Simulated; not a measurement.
Consider the cleavage of the Zn–Si bond: `[AlH2][SiH2][ZnH]` + `N=CO` → `O/C=[N]/[ZnH]` + `[AlH2][SiH3]`.

Gas-phase electronic energies from the program, PBE0-D4/def2-TZVP geometries. CCSD(T)/CBS is the MP2 limit (def2-TZVPP, def2-QZVPP) plus CCSD(T) − MP2 in def2-TZVPP, frozen cores. This one scheme is used for every species. Functionals use def2-TZVPP. Scalar relativity is left out up to krypton. One conformer a species, not always the lowest.

```
        level  ΔE (kJ/mol)
    revPBE-D4         18.6
    CAM-B3LYP          2.6
  HF/def2-SVP          8.2
MP2/CBS(def2)          0.9
```

Question: What does CCSD(T)/CBS give? (Estimate.)

Answer: the program gave: +9.5 kJ/mol. The listed levels differ from it by 9.1, -6.9, -1.3, -8.6 kJ/mol.

Largest T1 diagnostic among the species: 0.017.

From r2SCAN to r2SCAN0 (25 % exact exchange), in def2-TZVPP and without D4, ΔE moves by +3.0 kJ/mol. Leaving LDA and LC-ωPBE aside and taking each functional with its dispersion term where it has one, the values, not all of them listed here, spread over 18.5 kJ/mol, from CAM-B3LYP-D4 to HSE06-D4. LDA lies −3.9 kJ/mol from PBE without D4.

CCSD(T)/CBS has its own doubt, a few kJ/mol, so smaller differences from it don't rank the levels.

Wall-clock times of runs on species here (6 to 7 atoms): CCSD(T)/def2-SVP single point (2 runs), 0.55 to 0.96 s each on 2 threads; CCSD(T)/def2-QZVPP single point (2 runs), 3.9 s to 9.2 min each on 2 threads, plus one NVIDIA H100 GPU for one of the runs. The processor was Arm Neoverse V2 (where recorded). Some hosts and some GPUs were shared, and the program was a development build.
